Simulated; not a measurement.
Results of a calculation; reference values are marked as such.
Eu II, configuration [Kr] 4d10 4f7 5s2 5p5.75 6s1 5f0.25 (fractional occupations, a model configuration).

Level of theory: scalar-relativistic Kohn-Sham, PBEsol, spin-polarised, spherical densities, finite nucleus; open shells are filled with parallel spins first (spin-orbit coupling, left out, can overturn this in heavy ions); Fermi nuclear charge, rms radius 5.1115 fm (a radial shooting solver on a logarithmic mesh with Libxc functionals).

Energy parts (eV):
| part | energy |
|---|---|
| total | -294954.64 |
| kinetic | 315926.69 |
| electron-nucleus | -718543.38 |
| Hartree | 114148.85 |
| exchange-correlation | -6486.80 |

Orbitals (lengths in bohr, moments of r in powers of bohr; r(max) is where P^2 peaks; r(90%) holds 90 % of the orbital's charge):
| orbital | occ. | eigenvalue (eV) | r(90%) | <r^2> | r(max) | <r^4> |
|---|---|---|---|---|---|---|
| 1s up | 1 | -48349.76 | 0.0404 | 0.0006797 | 0.01421 | 1.227e-06 |
| 1s down | 1 | -48349.73 | 0.0404 | 0.0006797 | 0.01421 | 1.227e-06 |
| 2s up | 1 | -7946.316 | 0.147 | 0.01069 | 0.08058 | 0.0001963 |
| 2s down | 1 | -7946.246 | 0.147 | 0.01069 | 0.08058 | 0.0001963 |
| 2p up | 3 | -7082.371 | 0.137 | 0.008594 | 0.06514 | 0.0001460 |
| 2p down | 3 | -7082.314 | 0.137 | 0.008593 | 0.06514 | 0.0001460 |
| 3s up | 1 | -1754.984 | 0.366 | 0.07128 | 0.2290 | 0.007669 |
| 3s down | 1 | -1752.622 | 0.366 | 0.07116 | 0.2289 | 0.007641 |
| 3p up | 3 | -1486.045 | 0.371 | 0.07141 | 0.2246 | 0.008029 |
| 3p down | 3 | -1483.696 | 0.371 | 0.07126 | 0.2244 | 0.007994 |
| 3d up | 5 | -1125.833 | 0.352 | 0.06012 | 0.1838 | 0.006447 |
| 3d down | 5 | -1124.016 | 0.352 | 0.05995 | 0.1837 | 0.006405 |
| 4s up | 1 | -356.4340 | 0.814 | 0.3622 | 0.5276 | 0.1910 |
| 4s down | 1 | -350.8289 | 0.814 | 0.3620 | 0.5273 | 0.1908 |
| 4p up | 3 | -267.9799 | 0.873 | 0.4094 | 0.5507 | 0.2511 |
| 4p down | 3 | -262.3861 | 0.873 | 0.4093 | 0.5504 | 0.2512 |
| 4d up | 5 | -144.7275 | 0.985 | 0.4977 | 0.5736 | 0.4045 |
| 4d down | 5 | -139.1476 | 0.986 | 0.4989 | 0.5732 | 0.4084 |
| 4f up | 7 | -12.6671 | 1.64 | 1.185 | 0.5927 | 4.365 |
| 4f down | 0 | -7.7378 | 1.83 | 1.459 | 0.5956 | 7.814 |
| 5s up | 1 | -54.2798 | 1.97 | 2.111 | 1.228 | 6.621 |
| 5s down | 1 | -50.8468 | 2.01 | 2.181 | 1.242 | 7.090 |
| 5p up | 3 | -33.0137 | 2.36 | 2.928 | 1.393 | 13.35 |
| 5p down | 2.75 | -30.3082 | 2.41 | 3.053 | 1.417 | 14.57 |
| 5f up | 0.25 | -1.8049 | 15.5 | 126.4 | 10.10 | 23970 |
| 6s up | 1 | -10.0555 | 5.28 | 15.04 | 3.267 | 333.9 |
| 6s down | 0 | -8.5350 | 5.26 | 15.04 | 3.311 | 329.0 |

The highest occupied level is 5f up at -1.805 eV. The configuration is held as typed, so some empty levels lie below it. The spin density at the nucleus is 33.40 e/bohr^3 (1s 0.03, 2s -0.84, 3s -13.87, 4s 1.07, 5s 13.71, 6s 33.30). The electron density at the nucleus is 6.049e+05 e/bohr^3 (large components only). Spin moment in Bohr magnetons: 8.5.

Cost: the calculation behind this took 0.41 s on one thread of Arm Neoverse N1. The host was shared, so the time is rough.
